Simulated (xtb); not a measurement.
xtb input (GFN2-xTB):

```bash
xtb mol.xyz --gfn 2 --sp --chrg -1 --uhf 0
```
mol.xyz:
```
5

O      1.46243519    -0.27158860     0.05994183
C      0.24139465    -0.07905500     0.00928273
C     -1.11361313    -0.60521022    -0.06015192
C     -0.85028880     0.75894935    -0.02411318
H     -1.36443788     1.72460404    -0.02964051
```

Output:

```
           -------------------------------------------------
          |                Calculation Setup                |
           -------------------------------------------------

           -------------------------------------------------
          |                 G F N 2 - x T B                 |
           -------------------------------------------------

        Reference                      10.1021/acs.jctc.8b01176
      * Hamiltonian:
        H0-scaling (s, p, d)           1.850000    2.230000    2.230000
        zeta-weighting                 0.500000
      * Dispersion:
        s8                             2.700000
        a1                             0.520000
        a2                             5.000000
        s9                             5.000000
      * Repulsion:
        kExp                           1.500000    1.000000
        rExp                           1.000000
      * Coulomb:
        alpha                          2.000000
        third order                    shell-resolved
        anisotropic                    true
        a3                             3.000000
        a5                             4.000000
        cn-shift                       1.200000
        cn-exp                         4.000000
        max-rad                        5.000000

          ...................................................
          :                      SETUP                      :
          :.................................................:
          :  # basis functions                  17          :
          :  # atomic orbitals                  17          :
          :  # shells                            9          :
          :  # electrons                        20          :
          :  max. iterations                   250          :
          :  Hamiltonian                  GFN2-xTB          :
          :  restarted?                      false          :
          :  GBSA solvation                  false          :
          :  PC potential                    false          :
          :  electronic temp.          300.0000000     K    :
          :  accuracy                    1.0000000          :
          :  -> integral cutoff          0.2500000E+02      :
          :  -> integral neglect         0.1000000E-07      :
          :  -> SCF convergence          0.1000000E-05 Eh   :
          :  -> wf. convergence          0.1000000E-03 e    :
          :  Broyden damping             0.4000000          :
          :  net charge                         -1          :
          :  unpaired electrons                  0          :
          ...................................................

 iter      E             dE          RMSdq      gap      omega  full diag
   1    -11.1283930 -0.111284E+02  0.844E+00    3.15       0.0  T
   2    -11.1546927 -0.262997E-01  0.535E+00    3.02       1.0  T
   3    -11.1532238  0.146889E-02  0.295E+00    3.02       1.0  T
   4    -11.1753676 -0.221438E-01  0.724E-01    3.06       1.0  T
   5    -11.1765872 -0.121961E-02  0.251E-01    3.12       1.0  T
   6    -11.1766468 -0.595517E-04  0.150E-01    3.11       1.0  T
   7    -11.1766483 -0.150629E-05  0.421E-02    3.12       1.1  T
   8    -11.1766500 -0.170271E-05  0.317E-02    3.11       1.4  T
   9    -11.1766549 -0.497439E-05  0.930E-03    3.12       4.8  T
  10    -11.1766554 -0.468148E-06  0.339E-04    3.12     132.0  T
  11    -11.1766554 -0.103270E-09  0.218E-04    3.12     205.4  T

   *** convergence criteria satisfied after 11 iterations ***

         #    Occupation            Energy/Eh            Energy/eV
      -------------------------------------------------------------
         1        2.0000           -0.4413987             -12.0111
       ...           ...                  ...                  ...
         4        2.0000           -0.3045073              -8.2861
         5        2.0000           -0.2666474              -7.2558
         6        2.0000           -0.2626952              -7.1483
         7        2.0000           -0.2085752              -5.6756
         8        2.0000           -0.1621576              -4.4125
         9        2.0000           -0.1489689              -4.0537
        10        2.0000           -0.0870805              -2.3696 (HOMO)
        11                          0.0275028               0.7484 (LUMO)
        12                          0.0647953               1.7632
        13                          0.2892246               7.8702
        14                          0.3007382               8.1835
        15                          0.4659457              12.6790
       ...                                ...                  ...
        17                          1.0788831              29.3579
      -------------------------------------------------------------
                  HL-Gap            0.1145833 Eh            3.1180 eV
             Fermi-level           -0.0297889 Eh           -0.8106 eV

 SCC (total)                   0 d,  0 h,  0 min,  0.005 sec
 SCC setup                      ...        0 min,  0.000 sec (  4.213%)
 Dispersion                     ...        0 min,  0.000 sec (  1.907%)
 classical contributions        ...        0 min,  0.000 sec (  0.791%)
 integral evaluation            ...        0 min,  0.000 sec (  9.843%)
 iterations                     ...        0 min,  0.003 sec ( 58.391%)
 molecular gradient             ...        0 min,  0.001 sec ( 18.565%)
 printout                       ...        0 min,  0.000 sec (  5.704%)

         :::::::::::::::::::::::::::::::::::::::::::::::::::::
         ::                     SUMMARY                     ::
         :::::::::::::::::::::::::::::::::::::::::::::::::::::
         :: total energy             -11.038766889797 Eh    ::
         :: gradient norm              0.034507679559 Eh/a0 ::
         :: HOMO-LUMO gap              3.117969943706 eV    ::
         ::.................................................::
         :: SCC energy               -11.176655365665 Eh    ::
         :: -> isotropic ES            0.165777311308 Eh    ::
         :: -> anisotropic ES          0.001645321824 Eh    ::
         :: -> anisotropic XC          0.003593832892 Eh    ::
         :: -> dispersion             -0.002561384372 Eh    ::
         :: repulsion energy           0.137888475868 Eh    ::
         :: add. restraining           0.000000000000 Eh    ::
         :: total charge              -1.000000000000 e     ::
         :::::::::::::::::::::::::::::::::::::::::::::::::::::

           -------------------------------------------------
          |                Property Printout                |
           -------------------------------------------------

    * Orbital Energies and Occupations

         #    Occupation            Energy/Eh            Energy/eV
      -------------------------------------------------------------
         1        2.0000           -0.4413987             -12.0111
         2        2.0000           -0.4039666             -10.9925
         3        2.0000           -0.3251193              -8.8469
         4        2.0000           -0.3045073              -8.2861
         5        2.0000           -0.2666474              -7.2558
         6        2.0000           -0.2626952              -7.1483
         7        2.0000           -0.2085752              -5.6756
         8        2.0000           -0.1621576              -4.4125
         9        2.0000           -0.1489689              -4.0537
        10        2.0000           -0.0870805              -2.3696 (HOMO)
        11                          0.0275028               0.7484 (LUMO)
        12                          0.0647953               1.7632
        13                          0.2892246               7.8702
Note: The following floating-point exceptions are signalling: IEEE_DENORMAL
normal termination of xtb
        14                          0.3007382               8.1835
        15                          0.4659457              12.6790
        16                          0.7709449              20.9785
        17                          1.0788831              29.3579
      -------------------------------------------------------------
                  HL-Gap            0.1145833 Eh            3.1180 eV
             Fermi-level           -0.0297889 Eh           -0.8106 eV

     #   Z          covCN         q      C6AA      α(0)
     1   8 O        0.855    -0.618    26.568     6.911
     2   6 C        2.815     0.196    23.830     7.998
     3   6 C        1.959    -0.373    43.045    10.595
     4   6 C        2.885    -0.109    30.742     9.090
     5   1 H        0.924    -0.096     5.426     3.643

 Mol. C6AA /au·bohr⁶  :        595.503815
 Mol. C8AA /au·bohr⁸  :      14956.853927
 Mol. α(0) /au        :         38.236933

Wiberg/Mayer (AO) data.
largest (>0.10) Wiberg bond orders for each atom

 ---------------------------------------------------------------------------
     #   Z sym  total        # sym  WBO       # sym  WBO       # sym  WBO
 ---------------------------------------------------------------------------
     1   8 O    1.842 --     2 C    1.526     4 C    0.172     3 C    0.139
     2   6 C    3.892 --     1 O    1.526     4 C    1.277     3 C    1.074
     3   6 C    2.751 --     4 C    1.515     2 C    1.074     1 O    0.139
     4   6 C    3.912 --     3 C    1.515     2 C    1.277     5 H    0.948
                             1 O    0.172
     5   1 H    0.991 --     4 C    0.948
 ---------------------------------------------------------------------------

Topologies differ in total number of bonds
Writing topology from bond orders to xtbtopo.mol

molecular dipole:
                 x           y           z       tot (Debye)
 q only:       -0.412       0.246      -0.014
   full:       -0.263       0.903       0.004       2.390
molecular quadrupole (traceless):
                xx          xy          yy          xz          yz          zz
 q only:       -6.299       1.535       1.742      -0.454       0.017       4.557
  q+dip:       -7.948      -1.194       3.167      -0.587      -0.082       4.781
   full:       -8.765      -1.125       1.988      -0.710      -0.136       6.778

           -------------------------------------------------
          | TOTAL ENERGY              -11.038766889797 Eh   |
          | GRADIENT NORM               0.034507679559 Eh/α |
          | HOMO-LUMO GAP               3.117969943706 eV   |
           -------------------------------------------------

------------------------------------------------------------------------
------------------------------------------------------------------------
 total:
 SCF:
```
